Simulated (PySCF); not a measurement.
How do the members of this family differ from one of them?

PySCF, PBE0/def2-SVPD, density fitting, gas phase; each molecule at its own PBE0-D3(BJ)/def2-SVP geometry, one conformer. Singlet excitations by full TDDFT with frozen cores and triplets by Tamm–Dancoff TDDFT. 

Reference: `C[CH2][Ga](<-[NH3])([CH2]C)[CH2]C`, with HOMO energy -6.30 eV, LUMO energy -0.38 eV, lowest singlet excitation 4.97 eV, lowest triplet excitation 4.92 eV, mean polarisability 115.6 au and dipole moment 3.80 D.

Changes against it:

```json
{"molecule": "C[CH2][Ga]([CH2]C)([CH2]C)<-[NH2]C(C)(C)C", "change": "donor: NH3 to NH2tBu", "Δ HOMO energy (eV)": "+0.13", "Δ LUMO energy (eV)": "+0.22", "Δ lowest singlet excitation (eV)": "+0.15", "Δ lowest triplet excitation (eV)": "+0.16", "Δ mean polarisability (au)": "+46.9", "Δ dipole moment (D)": "+1.09"}
{"molecule": "C[CH2][Ga](<-[SH2])([CH2]C)[CH2]C", "change": "donor: NH3 to H2S", "Δ HOMO energy (eV)": "-0.25", "Δ LUMO energy (eV)": "-0.09", "Δ lowest singlet excitation (eV)": "+0.18", "Δ lowest triplet excitation (eV)": "+0.19", "Δ mean polarisability (au)": "+12.0", "Δ dipole moment (D)": "-1.68"}
{"molecule": "C[CH2][Ga]([CH2]C)([CH2]C)<-[N](C)(C)C", "change": "donor: NH3 to NMe3", "Δ HOMO energy (eV)": "+0.07", "Δ LUMO energy (eV)": "+0.57", "Δ lowest singlet excitation (eV)": "+0.55", "Δ lowest triplet excitation (eV)": "+0.51", "Δ mean polarisability (au)": "+34.0", "Δ dipole moment (D)": "+0.56"}
{"molecule": "C[CH2][Ga]([CH2]C)([CH2]C)<-[O](C)C", "change": "donor: NH3 to OMe2", "Δ HOMO energy (eV)": "-0.05", "Δ LUMO energy (eV)": "+0.56", "Δ lowest singlet excitation (eV)": "+0.63", "Δ lowest triplet excitation (eV)": "+0.57", "Δ mean polarisability (au)": "+18.5", "Δ dipole moment (D)": "-0.13"}
{"molecule": "C[CH2][Ga](<-[C-]#[O+])([CH2]C)[CH2]C", "change": "donor: NH3 to CO", "Δ HOMO energy (eV)": "-0.43", "Δ LUMO energy (eV)": "-1.39", "Δ lowest singlet excitation (eV)": "-1.16", "Δ lowest triplet excitation (eV)": "-1.27", "Δ mean polarisability (au)": "+3.1", "Δ dipole moment (D)": "-2.79"}
{"molecule": "C[CH2][Ga]([CH2]C)([CH2]C)<-[Se](C)C", "change": "donor: NH3 to SeMe2", "Δ HOMO energy (eV)": "-0.06", "Δ LUMO energy (eV)": "+0.08", "Δ lowest singlet excitation (eV)": "+0.14", "Δ lowest triplet excitation (eV)": "-0.01", "Δ mean polarisability (au)": "+42.4", "Δ dipole moment (D)": "-0.18"}
{"molecule": "C[CH2][Ga](<-[C-]#[N+]C)([CH2]C)[CH2]C", "change": "donor: NH3 to CNMe", "Δ HOMO energy (eV)": "+0.17", "Δ LUMO energy (eV)": "-0.30", "Δ lowest singlet excitation (eV)": "-0.61", "Δ lowest triplet excitation (eV)": "-0.73", "Δ mean polarisability (au)": "+23.4", "Δ dipole moment (D)": "+2.81"}
```

Rows whose labels were lost:

| row | Δ HOMO energy (eV) | Δ LUMO energy (eV) | Δ lowest singlet excitation (eV) | Δ lowest triplet excitation (eV) | Δ mean polarisability (au) | Δ dipole moment (D) |
| --- | --- | --- | --- | --- | --- | --- |
| P | -0.18 | -0.21 | -0.04 | -0.06 | -4.0 | -1.03 |
| Q | +0.03 | +0.56 | +0.56 | +0.49 | +36.2 | +0.43 |
| R | +0.02 | +0.57 | +0.66 | +0.61 | +57.6 | +0.31 |

Q: Which row belongs to which of `C[CH2][Ga]([CH2]C)([CH2]C)<-[O]1CCCC1` (donor: NH3 to THF), `C[CH2][Ga](<-[OH2])([CH2]C)[CH2]C` (donor: NH3 to H2O) and `C[CH2][Ga]([CH2]C)([CH2]C)<-[As](C)(C)C` (donor: NH3 to AsMe3)?

A: P = `C[CH2][Ga](<-[OH2])([CH2]C)[CH2]C`, Q = `C[CH2][Ga]([CH2]C)([CH2]C)<-[O]1CCCC1` and R = `C[CH2][Ga]([CH2]C)([CH2]C)<-[As](C)(C)C`. P and Q are told apart most clearly by the mean polarisability (-4.0 against +36.2 au); P and R are told apart most clearly by the mean polarisability (-4.0 against +57.6 au); Q and R are told apart most clearly by the mean polarisability (+36.2 against +57.6 au); P lies nearest to the labelled row of `C[CH2][Ga](<-[SH2])([CH2]C)[CH2]C`; Q comes close to the labelled row of `C[CH2][Ga]([CH2]C)([CH2]C)<-[N](C)(C)C` in every column.

Q: Which row has the smallest HOMO–LUMO gap and which the largest, and does the HOMO or the LUMO shift more there?

A: Smallest, counted from the reference: `C[CH2][Ga](<-[C-]#[O+])([CH2]C)[CH2]C`, -0.96 eV (HOMO -0.43, LUMO -1.39), the larger shift being that of the LUMO. Largest: `C[CH2][Ga]([CH2]C)([CH2]C)<-[O](C)C`, +0.61 eV (HOMO -0.05, LUMO +0.56), the larger shift being that of the LUMO.

Q: Fit a straight line for the change of the lowest triplet excitation against that of the lowest singlet excitation over the labelled rows, and test it on P, Q and R.

A: Over the 7 labelled rows the slope is 1.05 eV/eV, the intercept -0.06 eV, r = 1.00 and the standard error 0.061 eV. P: predicted -0.11, computed -0.06 eV; Q: predicted +0.52, computed +0.49 eV; R: predicted +0.63, computed +0.61 eV. The mean miss is 0.031 eV, against 0.43 eV for guessing the labelled rows' mean: the line carries over to these rows.

Time and hardware: 11 timed runs behind this (TDDFT PBE0/def2-SVPD; inputs of 24 to 38 atoms) took 60 s to 11 min of wall time each (median 2 min), on 2 threads of various AMD EPYC and Intel Xeon processors. The hosts were shared with other jobs, which can slow a run.
